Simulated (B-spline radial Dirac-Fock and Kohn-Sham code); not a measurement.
## Compton profile of Np⁵⁵⁺

System: neptunium as Np⁵⁵⁺ in the configuration [Kr] 4d2.

Method: the impulse approximation on Dirac-Fock orbitals of the configuration average with a finite nucleus. Computed with a B-spline atomic structure program. pz is in atomic units of momentum; subshell profiles are per electron, for a selection of subshells; open shells are spread over both j values by their weights.

```
 pz   J total   J 2p1/2   J 3s1/2   J 3d3/2   J 4d5/2
  0     1.395    0.0126    0.0561    0.0234    0.0490
0.5     1.391    0.0126    0.0559    0.0234    0.0490
0.6     1.390    0.0126    0.0558    0.0234    0.0490
0.8     1.386    0.0126    0.0555    0.0234    0.0490
  1     1.382    0.0126    0.0552    0.0234    0.0490
1.2     1.376    0.0126    0.0549    0.0234    0.0490
1.4     1.370    0.0126    0.0544    0.0234    0.0490
1.6     1.362    0.0126    0.0539    0.0234    0.0490
1.8     1.353    0.0126    0.0534    0.0234    0.0490
  2     1.343    0.0126    0.0527    0.0234    0.0490
2.5     1.314    0.0126    0.0509    0.0234    0.0490
  3     1.279    0.0126    0.0488    0.0234    0.0488
  4     1.191    0.0126    0.0439    0.0234    0.0480
  5     1.088    0.0126    0.0382    0.0234    0.0459
  7    0.8769    0.0125    0.0267    0.0232    0.0369
 10    0.6453    0.0124    0.0133    0.0221    0.0176
 15    0.4256    0.0119   0.00499    0.0176   0.00367
 20    0.2712    0.0109   0.00448    0.0114   0.00306
 30    0.1178   0.00790   0.00249   0.00344   0.00140
 40   0.05935   0.00501  0.000666  0.000919  0.000377
 60   0.02012   0.00173  0.000141  8.16e-05  2.90e-05
100  0.004808  0.000243  8.95e-05  2.16e-06    < 1e-6
```

J(0) = 1.395. The 4p3/2 subshell gives the largest part, 19 %.

Mean momentum ⟨p⟩ by subshell (a.u.): 1s1/2 114, 2s1/2 40.4, 2p1/2 52.4, 2p3/2 41.9, 3s1/2 20.4, 3p1/2 24.2, 3p3/2 21.2, 3d3/2 25.2, 3d5/2 24.3, 4s1/2 12.4, 4p1/2 13.9, 4p3/2 12.7, 4d3/2 14.5, 4d5/2 14.1.
